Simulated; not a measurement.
Results of a calculation; reference values are marked as such.
Ionisation ladder of phosphorus, from P to P6+. Each ion is in the ground configuration listed by NIST, and IE = E(next ion) - E(this ion). Code: a radial shooting solver on a logarithmic mesh with Libxc functionals. Model: non-relativistic Kohn-Sham, PBEsol, spin-polarised, spherical densities, point nucleus; open shells are filled with parallel spins first.

species,configuration,E (hartree),"IE, Delta-SCF (eV)","IE, NIST (eV)",kind,error (eV)
P,[Ne] 3s2 3p3,-340.52939,10.504,10.487,exp.,+0.017
P+,[Ne] 3s2 3p2,-340.14339,19.831,19.769,semi-emp.,+0.062
P2+,[Ne] 3s2 3p1,-339.41461,30.056,30.203,exp.,-0.147
P3+,[Ne] 3s2,-338.31007,51.074,51.444,exp.,-0.370
P4+,[Ne] 3s1,-336.43313,65.195,65.025,exp.,+0.170
P5+,[Ne],-334.03728,220.50,220.43,semi-emp.,+0.1
P6+,[He] 2s2 2p5,-325.93413,263.66,263.6,semi-emp.,+0.1

Reference values: NIST Atomic Spectra Database (exp. = measured, semi-emp. = semi-empirical, theory = theoretical value adopted there). The ionisation energy per charge of the ion left behind rises most, in proportion, at P5+ ([Ne]), from 13.039 to 36.750 eV. Against the entries that are not theoretical the mean signed error is -0.1 % and the largest -0.7 %. Open shells are spherical and high-spin; term and fine-structure splittings are not resolved.

Run times: 8 timed runs behind this took 0.05 to 2.7 s of wall time each (median 0.08 s), on one thread (processor not recorded).
